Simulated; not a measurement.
Rf IV, 101 electrons, occupied as [Rn] 5f14 6f1 (not the ground configuration).

Method: scalar-relativistic Kohn-Sham, r2SCAN, spin-unpolarised, spherical densities, finite nucleus; meta-GGA in the generalised Kohn-Sham scheme; Fermi nuclear charge, rms radius 5.95 fm (estimated from 0.836 A^(1/3) + 0.57 fm); computed with a radial shooting solver on a logarithmic mesh with Libxc functionals.

Energy parts (eV):
| part | energy |
|---|---|
| total | -1046642.01 |
| kinetic | 1309176.32 |
| electron-nucleus | -2718336.23 |
| Hartree | 378617.09 |
| exchange-correlation | -16099.19 |

Orbitals (lengths in bohr, moments of r in powers of bohr; r(max) is where P^2 peaks; r(90%) holds 90 % of the orbital's charge):
| orbital | occ. | eigenvalue (eV) | <r> | r(max) | r(90%) | <r^2> |
|---|---|---|---|---|---|---|
| 1s | 2 | -157841.0 | 0.01124 | 0.006350 | 0.0211 | 0.0001811 |
| 2s | 2 | -31084.45 | 0.04711 | 0.03946 | 0.0741 | 0.002659 |
| 2p | 6 | -24496.47 | 0.04576 | 0.03520 | 0.0752 | 0.002577 |
| 3s | 2 | -8187.182 | 0.1221 | 0.1129 | 0.180 | 0.01711 |
| 3p | 6 | -6402.400 | 0.1294 | 0.1190 | 0.194 | 0.01948 |
| 3d | 10 | -5139.000 | 0.1187 | 0.09809 | 0.184 | 0.01647 |
| 4s | 2 | -2263.809 | 0.2614 | 0.2502 | 0.373 | 0.07708 |
| 4p | 6 | -1682.786 | 0.2872 | 0.2737 | 0.414 | 0.09362 |
| 4d | 10 | -1198.866 | 0.2967 | 0.2762 | 0.437 | 0.1011 |
| 4f | 14 | -723.0868 | 0.2851 | 0.2353 | 0.435 | 0.09410 |
| 5s | 2 | -561.5381 | 0.5272 | 0.5064 | 0.742 | 0.3106 |
| 5p | 6 | -374.2924 | 0.6009 | 0.5701 | 0.852 | 0.4050 |
| 5d | 10 | -204.9496 | 0.6887 | 0.6318 | 0.998 | 0.5383 |
| 5f | 14 | -49.9025 | 0.9287 | 0.7398 | 1.45 | 1.030 |
| 6s | 2 | -110.7988 | 1.140 | 1.049 | 1.62 | 1.450 |
| 6p | 6 | -65.7094 | 1.421 | 1.274 | 2.04 | 2.261 |
| 6f | 1 | -11.3124 | 4.490 | 4.015 | 6.50 | 22.49 |

The highest occupied level is 6f at -11.312 eV. The density falls to 0.001 e/bohr^3 at r = 4.55 bohr.

Time and hardware: the calculation behind this took 0.17 s of wall time on one thread (processor not recorded).
